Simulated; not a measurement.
Stretching the Ga1–H2 bond in GaH (multiplicity 1 held). Energies count from the point at 1.689 Å.


R- and RO- levels are restricted; in cc, def2 and unpolarised 6-31G sets they are followed outwards from rest. Unrestricted levels (U-) break spin symmetry where that is lower. Levels need not reach the same state.

Cores are frozen in the correlated methods. Filled d and f shells under p-block atoms count as core.

Run with Gaussian orbitals. Each number belongs to the level named beside it.

Task: One of these levels gives 73.71 kcal/mol for the energy at R = 6.756 Å. Which one is it?
A) R-B3LYP/cc-pVTZ
B) U-PBE/cc-pVTZ
C) R-CCSD/cc-pVTZ
D) R-PBE/cc-pVTZ

Result: C, R-CCSD/cc-pVTZ. The others give 85.47 (R-PBE/cc-pVTZ), 66.39 (U-PBE/cc-pVTZ), 94.38 (R-B3LYP/cc-pVTZ). This far out, CCSD on a closed-shell reference ends too high, which is a failure of the method: its value is not the bond's true energy.

Doubts at one or more of the structures used: a restricted determinant that unrestricted orbitals would lower (R-PBE/cc-pVTZ, R-B3LYP/cc-pVTZ, R-CCSD/cc-pVTZ); a spin-contaminated determinant (U-PBE/cc-pVTZ); other coupled-cluster roots lie near (R-CCSD/cc-pVTZ); T1 above 0.05 (R-CCSD/cc-pVTZ).
